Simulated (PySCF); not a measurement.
Compound: C6H9NO2.
SMILES with atom numbers: `[H]/[N:1]=[CH:2]\[C@H:3]1[CH2:4][O:5][CH2:6][CH2:7][C:8]1=[O:9]`

Probes without a nucleus sit at each ring's centroid and 1 Å off its mean plane on both sides; NICS is minus the shielding there, NICSzz its component along the normal. Level: GIAO PBE0/pcSseg-1 (PySCF, non-relativistic, gas phase) on the GFN2-xTB geometry, one conformer.

Ring bond lengths (Å), with Mayer bond orders in brackets: C3–C4 1.553 (0.95), C4–O5 1.399 (0.94), O5–C6 1.404 (0.94), C6–C7 1.541 (1.01), C7–C8 1.510 (0.99), C8–C3 1.520 (0.89).

Give the NICS values of each ring in ppm.

```tsv
ring	type	NICS(0)	NICS(1), two faces	NICS(1)zz, two faces	rms pucker (Å)	centre to ring atoms, mean (Å)
C3–C4–O5–C6–C7–C8	6-membered ring with O; formal bonds all single	-2.2	-2.7 / -1.1	-1.5 / 2.7	0.24	1.43
```

What can be read from them?

- C3–C4–O5–C6–C7–C8: mean NICS(1)zz 0.6 ppm, near zero. C3, C4, C6, C7 have four or more neighbours; no verdict on aromaticity is drawn. The two faces differ by 4.2 ppm, so no symmetry operation interchanges them.

What field does 7.05 T along the ring normal induce along that normal at the second NICS(1) probe listed for ring C3–C4–O5–C6–C7–C8, 1 Å off the ring?

NICSzz × B0 = 2.7 ppm × 7.05 T = 19 μT, along the applied field.

What are the shieldings of the ring atoms and their hydrogens in the same run (means over atoms taken as equivalent)?

| atoms | environment | σ isotropic (ppm) |
| --- | --- | --- |
| C3 | sp3 carbon next to a carbonyl | 118.6 |
| C4 | sp3 carbon bound to oxygen | 110.1 |
| O5 | cyclic ether oxygen | 276.7 |
| C6 | sp3 carbon bound to oxygen | 112.3 |
| C7 | sp3 carbon next to a carbonyl | 138.4 |
| C8 | ketone carbonyl carbon | -23.3 |
| H on C3 | methine hydrogen | 28.94 |
| H on C4 | methylene hydrogen | 27.44 |
| H on C4 | methylene hydrogen | 28.09 |
| H on C6 | methylene hydrogen | 27.20 |
| H on C6 | methylene hydrogen | 28.00 |
| H on C7 | methylene hydrogen | 29.61 |
| H on C7 | methylene hydrogen | 29.07 |

Hardware: an Arm Neoverse N1 with one thread, shared host with 64 logical CPUs at a one-minute load of 63. Cost: 55 s wall, 0.86 GiB resident at most. This is the whole shielding run at PBE0/pcSseg-1, SCF included.
